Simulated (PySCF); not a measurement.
Isomers of C6H13NOSi, mass 143.077 u with the commonest isotopes. Method used: PBE0/pcSseg-1 in PySCF (dipole) on a GFN2-xTB geometry, gas phase. One conformer each, none proved a minimum here; rigid rotors.

Question: Order these by out-of-plane moment Σ m c² = (Ia + Ib − Ic)/2, smallest first.
A. `[H]/[N:9]=[CH:8]/[C:5]([SiH2:4][C:2]([CH3:1])=[O:3])([CH3:6])[CH3:7]` with C1–C2–Si4–C5 -141°, C2–Si4–C5–C6 -61°, Si4–C5–C8–N9 7°
B. `[CH3:1][C:2](=[O:3])[N:4]([CH3:5])[SiH2:6][CH:7]1[CH2:8][CH2:9]1` with C1–C2–N4–C5 -1°, C2–N4–Si6–C7 -69°, N4–Si6–C7–C8 -153°
C. `[CH2:1]=[N:2][C:3](=[O:4])[C@@H:5]([SiH3:6])[CH:7]([CH3:8])[CH3:9]` with C1–N2–C3–O4 91°, N2–C3–C5–Si6 112°, C3–C5–C7–C8 66°
D. `[CH3:1][C:2](=[O:3])[C@@H:4]1[CH2:5][C@@:6]1([SiH3:7])[CH2:8][NH2:9]` with C1–C2–C4–C5 -132°, C5–C6–C8–N9 36°, C6–C8–N9–H -71° and 171°
E. `[CH2:1]=[N:2][C:3](=[CH2:4])[O:5][SiH2:6][CH:7]([CH3:8])[CH3:9]` with C1–N2–C3–C4 -41°, N2–C3–O5–Si6 1°, C3–O5–Si6–C7 179°, O5–Si6–C7–C8 -62°
F. `[CH3:1]/[N:2]=[CH:3]\[C@H:4]([CH3:5])[C:6](=[O:7])[CH2:8][SiH3:9]` with N2–C3–C4–C5 -114°, C3–C4–C6–O7 71°, C4–C6–C8–Si9 88°

Answer: E (19.78 u·Å²), D (51.12 u·Å²), F (56.03 u·Å²), B (67.15 u·Å²), C (74.34 u·Å²), A (105.86 u·Å²).

Question: Order these by rotational constant C, largest first.
A. `[CH3:1][C:2](=[O:3])[C@@H:4]1[CH2:5][C@@:6]1([SiH3:7])[CH2:8][NH2:9]` with C1–C2–C4–C5 -132°, C5–C6–C8–N9 36°, C6–C8–N9–H -71° and 171°
B. `[CH2:1]=[N:2][C:3](=[CH2:4])[O:5][SiH2:6][CH:7]([CH3:8])[CH3:9]` with C1–N2–C3–C4 -41°, N2–C3–O5–Si6 1°, C3–O5–Si6–C7 179°, O5–Si6–C7–C8 -62°
C. `[CH3:1]/[N:2]=[CH:3]\[C@H:4]([CH3:5])[C:6](=[O:7])[CH2:8][SiH3:9]` with N2–C3–C4–C5 -114°, C3–C4–C6–O7 71°, C4–C6–C8–Si9 88°
D. `[CH3:1][C:2](=[O:3])[N:4]([CH3:5])[SiH2:6][CH:7]1[CH2:8][CH2:9]1` with C1–C2–N4–C5 -1°, C2–N4–Si6–C7 -69°, N4–Si6–C7–C8 -153°
E. `[H]/[N:9]=[CH:8]/[C:5]([SiH2:4][C:2]([CH3:1])=[O:3])([CH3:6])[CH3:7]` with C1–C2–Si4–C5 -141°, C2–Si4–C5–C6 -61°, Si4–C5–C8–N9 7°

Answer: E (947.0 MHz), A (815.1 MHz), D (754.5 MHz), C (738.7 MHz), B (583.7 MHz).

Question: Order these by rotational constant A, largest first.
A. `[H]/[N:9]=[CH:8]/[C:5]([SiH2:4][C:2]([CH3:1])=[O:3])([CH3:6])[CH3:7]` with C1–C2–Si4–C5 -141°, C2–Si4–C5–C6 -61°, Si4–C5–C8–N9 7°
B. `[CH3:1][C:2](=[O:3])[C@@H:4]1[CH2:5][C@@:6]1([SiH3:7])[CH2:8][NH2:9]` with C1–C2–C4–C5 -132°, C5–C6–C8–N9 36°, C6–C8–N9–H -71° and 171°
C. `[CH2:1]=[N:2][C:3](=[CH2:4])[O:5][SiH2:6][CH:7]([CH3:8])[CH3:9]` with C1–N2–C3–C4 -41°, N2–C3–O5–Si6 1°, C3–O5–Si6–C7 179°, O5–Si6–C7–C8 -62°
D. `[CH2:1]=[N:2][C:3](=[O:4])[C@@H:5]([SiH3:6])[CH:7]([CH3:8])[CH3:9]` with C1–N2–C3–O4 91°, N2–C3–C5–Si6 112°, C3–C5–C7–C8 66°
E. `[CH3:1][C:2](=[O:3])[N:4]([CH3:5])[SiH2:6][CH:7]1[CH2:8][CH2:9]1` with C1–C2–N4–C5 -1°, C2–N4–Si6–C7 -69°, N4–Si6–C7–C8 -153°
F. `[CH3:1]/[N:2]=[CH:3]\[C@H:4]([CH3:5])[C:6](=[O:7])[CH2:8][SiH3:9]` with N2–C3–C4–C5 -114°, C3–C4–C6–O7 71°, C4–C6–C8–Si9 88°

Answer: C (3162 MHz), E (2565 MHz), A (2197 MHz), B (1787 MHz), D (1686 MHz), F (1475 MHz).

```csv
SMILES,point group,Ia (u·Å²),Ib (u·Å²),Ic (u·Å²),κ,μa (D),μb (D),μc (D)
[H]/N=C/C(C)(C)[SiH2]C(C)=O,C1,230.02,515.36,533.65,-0.95,1.71,2.20,0.28
C/N=C\[C@H](C)C(=O)C[SiH3],C1,342.62,453.56,684.12,0.02,0.05,1.06,3.31
CC(=O)[C@@H]1C[C@@]1([SiH3])CN,C1,282.88,439.37,620.01,-0.31,1.59,3.25,0.27
CC(=O)N(C)[SiH2]C1CC1,C1,197.02,607.09,669.81,-0.91,1.71,2.34,1.55
C=NC(=C)O[SiH2]C(C)C,C1,159.83,745.54,865.81,-0.93,1.31,0.80,0.58
C=NC(=O)[C@@H]([SiH3])C(C)C,C1,299.82,473.10,624.23,-0.41,0.38,1.02,3.05
```

Time and hardware: 6 timed runs behind this (PBE0/pcSseg-1 NMR shielding; inputs of 22 atoms) took 41 s to 1.9 min of wall time each (median 78 s), on one thread of various AMD EPYC, Arm Neoverse and Intel Xeon processors. The hosts were shared with other jobs, which can slow a run.
